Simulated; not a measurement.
All-electron atom: Np III in [Xe] 4f14 5d10 5f(up 2.5, down 2.5) 6p6 6s(up 1, down 1) (fractional occupations, a model configuration).

Calculated with a radial shooting solver on a logarithmic mesh with Libxc functionals: scalar-relativistic Kohn-Sham, PBE, spin-polarised, spherical densities, point nucleus.

Energy parts (eV):
part                       energy
total                  -782781.97
kinetic                 926287.71
electron-nucleus      -1985844.15
Hartree                 289865.88
exchange-correlation    -13091.42

Orbitals (lengths in bohr, moments of r in powers of bohr; r(max) is where P^2 peaks; r(90%) holds 90 % of the orbital's charge):
[
 {"orbital": "1s", "occ.": "2", "eigenvalue (eV)": "-119239.4", "r(max)": "0.007952", "r(90%)": "0.0249", "<r^2>": "0.0002532", "<1/r>": "125.5"},
 {"orbital": "2s", "occ.": "2", "eigenvalue (eV)": "-22394.95", "r(max)": "0.04745", "r(90%)": "0.0881", "<r^2>": "0.003780", "<1/r>": "29.57"},
 {"orbital": "2p", "occ.": "6", "eigenvalue (eV)": "-18520.71", "r(max)": "0.04071", "r(90%)": "0.0862", "<r^2>": "0.003405", "<1/r>": "24.49"},
 {"orbital": "3s", "occ.": "2", "eigenvalue (eV)": "-5681.741", "r(max)": "0.1344", "r(90%)": "0.214", "<r^2>": "0.02422", "<1/r>": "10.88"},
 {"orbital": "3p", "occ.": "6", "eigenvalue (eV)": "-4609.854", "r(max)": "0.1376", "r(90%)": "0.224", "<r^2>": "0.02611", "<1/r>": "9.458"},
 {"orbital": "3d", "occ.": "10", "eigenvalue (eV)": "-3699.425", "r(max)": "0.1125", "r(90%)": "0.211", "<r^2>": "0.02176", "<1/r>": "8.764"},
 {"orbital": "4s", "occ.": "2", "eigenvalue (eV)": "-1464.764", "r(max)": "0.2992", "r(90%)": "0.450", "<r^2>": "0.1116", "<1/r>": "4.750"},
 {"orbital": "4p", "occ.": "6", "eigenvalue (eV)": "-1115.023", "r(max)": "0.3205", "r(90%)": "0.490", "<r^2>": "0.1308", "<1/r>": "4.163"},
 {"orbital": "4d", "occ.": "10", "eigenvalue (eV)": "-769.6041", "r(max)": "0.3235", "r(90%)": "0.520", "<r^2>": "0.1425", "<1/r>": "3.760"},
 {"orbital": "4f", "occ.": "14", "eigenvalue (eV)": "-405.3981", "r(max)": "0.2805", "r(90%)": "0.537", "<r^2>": "0.1411", "<1/r>": "3.418"},
 {"orbital": "5s", "occ.": "2", "eigenvalue (eV)": "-334.6530", "r(max)": "0.6203", "r(90%)": "0.921", "<r^2>": "0.4761", "<1/r>": "2.148"},
 {"orbital": "5p", "occ.": "6", "eigenvalue (eV)": "-226.1101", "r(max)": "0.6902", "r(90%)": "1.05", "<r^2>": "0.6080", "<1/r>": "1.848"},
 {"orbital": "5d", "occ.": "10", "eigenvalue (eV)": "-113.6271", "r(max)": "0.7794", "r(90%)": "1.26", "<r^2>": "0.8481", "<1/r>": "1.533"},
 {"orbital": "6s", "occ.": "2", "eigenvalue (eV)": "-60.2968", "r(max)": "1.324", "r(90%)": "2.06", "<r^2>": "2.346", "<1/r>": "0.9085"},
 {"orbital": "6p", "occ.": "6", "eigenvalue (eV)": "-34.9417", "r(max)": "1.593", "r(90%)": "2.60", "<r^2>": "3.637", "<1/r>": "0.7156"},
 {"orbital": "5f", "occ.": "5", "eigenvalue (eV)": "-14.3223", "r(max)": "1.031", "r(90%)": "2.40", "<r^2>": "2.655", "<1/r>": "0.9310"}
]

The highest occupied level is 5f at -14.322 eV. Summed over all electrons, <r^2> = 57.73 bohr^2, which gives a Langevin (diamagnetic) susceptibility term of -45.7 x 10^-6 cm^3/mol. The density falls to 0.001 e/bohr^3 at r = 3.80 bohr.

The calculation behind this took 0.36 s on one thread (processor not recorded).
